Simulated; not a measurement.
**Molecular dynamics of BrClH$_{4}$Sn**

Input file:

```yaml
crystal:
  periodic: [false, false, false]
  atoms:
    - { symbol: Sn, position_ang: [0.203398, 0.139534, -0.125085] }
    - { symbol: H, position_ang: [-0.378131, 0.169586, 1.764626] }
    - { symbol: Cl, position_ang: [2.347063, -0.161365, -1.080177] }
    - { symbol: H, position_ang: [-0.716989, 1.376161, -0.84998] }
    - { symbol: H, position_ang: [-0.394045, -1.47519, -0.208017] }
    - { symbol: Br, position_ang: [1.434858, 2.165199, 1.711274] }
    - { symbol: H, position_ang: [0.211845, 0.914275, 1.972359] }
basis:
  gaussian: { orbitals: def2-SVP }
hamiltonian:
  xc: b3lyp
  dispersion: d4
md:
  timestep: 0.5
  n_steps: 200
  ensemble: nve
  temperature: 100.0
  initial_velocities: maxwell_boltzmann
  seed: 5359
```

Launched with:

```bash
$ dft run input.yaml --threads 2 --pin off --max-ram 3072MiB --backend cpu --events-out ev --progress --plain --runs-dir out
```

It starts at the highest image of a converged band. Of that band: Neighbouring images differ by up to 1.5 eV, so the band resolves the path poorly. A vibrational analysis at the climbing image gives one clearly imaginary mode, 1034i cm⁻¹: a first-order saddle point.

Output, in part (step lines, the closing report, with atoms numbered from 0):

```
md step     0: t =     0.00 fs  T =   100.0 K  F+E_penalty+E_count = -88455.80090925 eV  E_kin = 0.064630 eV  conserved = -88455.73627925 eV  (24 SCF iters)
md step     1: t =     0.50 fs  T =    98.4 K  F+E_penalty+E_count = -88455.79985953 eV  E_kin = 0.063584 eV  conserved = -88455.73627542 eV  (31 SCF iters)
md step     2: t =     1.00 fs  T =    94.1 K  F+E_penalty+E_count = -88455.79710095 eV  E_kin = 0.060842 eV  conserved = -88455.73625938 eV  (31 SCF iters)
md step     3: t =     1.50 fs  T =    87.7 K  F+E_penalty+E_count = -88455.79289834 eV  E_kin = 0.056666 eV  conserved = -88455.73623270 eV  (31 SCF iters)
md step     4: t =     2.00 fs  T =    79.7 K  F+E_penalty+E_count = -88455.78768323 eV  E_kin = 0.051485 eV  conserved = -88455.73619853 eV  (31 SCF iters)
md step     5: t =     2.50 fs  T =    70.9 K  F+E_penalty+E_count = -88455.78200333 eV  E_kin = 0.045842 eV  conserved = -88455.73616150 eV  (25 SCF iters)
md step     6: t =     3.00 fs  T =    62.4 K  F+E_penalty+E_count = -88455.77645058 eV  E_kin = 0.040324 eV  conserved = -88455.73612660 eV  (25 SCF iters)
md step     7: t =     3.50 fs  T =    54.9 K  F+E_penalty+E_count = -88455.77158000 eV  E_kin = 0.035481 eV  conserved = -88455.73609897 eV  (24 SCF iters)
[... lines left out ...]
Total energy: -88456.79568601 eV, -3250.7272832913 hartree
Atom 0 at     0.062347    -0.121579    -0.344230 Å, force    -0.446656     0.433364    -0.504039 eV/Å
Atom 1 at    -0.367940    -1.457540     0.621903 Å, force     0.125764    -0.102938     0.082051 eV/Å
Atom 2 at     2.327102    -0.125486    -1.003203 Å, force     0.683228     0.061852     0.407269 eV/Å
Atom 3 at    -0.411559     1.397541     0.319851 Å, force     0.076837    -0.298821    -0.063160 eV/Å
Atom 4 at    -0.376421    -0.200935    -1.987688 Å, force    -0.610371    -0.169883    -0.070807 eV/Å
Atom 5 at     1.618082     2.519263     2.035302 Å, force    -0.694747     0.023042     0.931381 eV/Å
Atom 6 at     2.667696     2.668091     1.140385 Å, force     0.865944     0.053385    -0.782696 eV/Å
Dipole moment:    -0.325244     0.058405     0.146928 e Å
```

The steps, from the saved trajectory:

| time (fs) | T (K) | potential energy less start (eV) | conserved less start (meV/atom) |
| --- | --- | --- | --- |
| 0 | 100 | 0.000 | 0.00 |
| 3 | 62 | 0.024 | 0.02 |
| 6 | 47 | 0.035 | 0.02 |
| 9 | 61 | 0.025 | 0.01 |
| 12 | 69 | 0.020 | 0.03 |
| 15 | 151 | -0.033 | 0.02 |
| 18 | 275 | -0.113 | -0.01 |
| 21 | 325 | -0.145 | 0.03 |
| 24 | 534 | -0.281 | -0.05 |
| 27 | 640 | -0.349 | 0.00 |
| 30 | 782 | -0.441 | 0.01 |
| 33 | 996 | -0.579 | -0.07 |
| 36 | 1032 | -0.602 | 0.04 |
| 39 | 1156 | -0.683 | -0.05 |
| 42 | 1166 | -0.689 | 0.02 |
| 45 | 1323 | -0.790 | -0.05 |
| 48 | 1375 | -0.824 | 0.04 |
| 51 | 1476 | -0.890 | -0.07 |
| 54 | 1401 | -0.841 | 0.03 |
| 57 | 1481 | -0.893 | -0.04 |
| 60 | 1441 | -0.866 | 0.00 |
| 63 | 1419 | -0.852 | -0.02 |
| 66 | 1393 | -0.836 | -0.02 |
| 69 | 1328 | -0.793 | 0.04 |
| 72 | 1487 | -0.897 | -0.05 |
| 75 | 1540 | -0.930 | 0.03 |
| 78 | 1594 | -0.966 | -0.05 |
| 81 | 1538 | -0.929 | 0.04 |
| 84 | 1697 | -1.033 | -0.06 |
| 87 | 1675 | -1.018 | 0.03 |
| 90 | 1719 | -1.047 | -0.06 |
| 93 | 1628 | -0.988 | -0.01 |
| 96 | 1557 | -0.942 | 0.03 |
| 99 | 1652 | -1.004 | -0.05 |

All steps were run. The conserved energy stayed within 0.08 meV per atom of its start (net change 0.014 meV per atom), so the integration is sound. The kinetic energy rose, since the run started high on the potential surface and went downhill. It ends in pieces (BrH + ClH3Sn), so much of that is their flight and rotation, not heat. A run of 0.1 ps of so small a system gives no equilibrium averages. The orbitals stay closed-shell, which can raise the energy where a bond breaks towards radicals; this wasn't checked here.

Between its relaxed ends the band would form Sn1–Br6, H2–H7 and break Sn1–H2, Br6–H7. These pairs go: Sn1–Br6 3.00 → 3.88 Å, H2–H7 0.97 → 5.15 Å, Sn1–H2 1.98 → 1.70 Å, Br6–H7 1.77 → 1.39 Å. In the last frame they stand as before the step (other bonds may differ from the relaxed reactants and products). It ends as BrH + ClH3Sn. Pairs count as bonded within 1.25 times the sum of covalent radii (0.12 Å more for H–H).

Last frame:

```xyz
7
Properties=species:S:1:pos:R:3
Sn 0.062 -0.122 -0.344
H -0.368 -1.458 0.622
Cl 2.327 -0.126 -1.003
H -0.412 1.397 0.320
H -0.376 -0.201 -1.988
Br 1.618 2.519 2.035
H 2.668 2.668 1.140
```

Time of the run: 10 min on 2 threads of Arm Neoverse V2, on a shared host, peak memory 0.23 GiB.
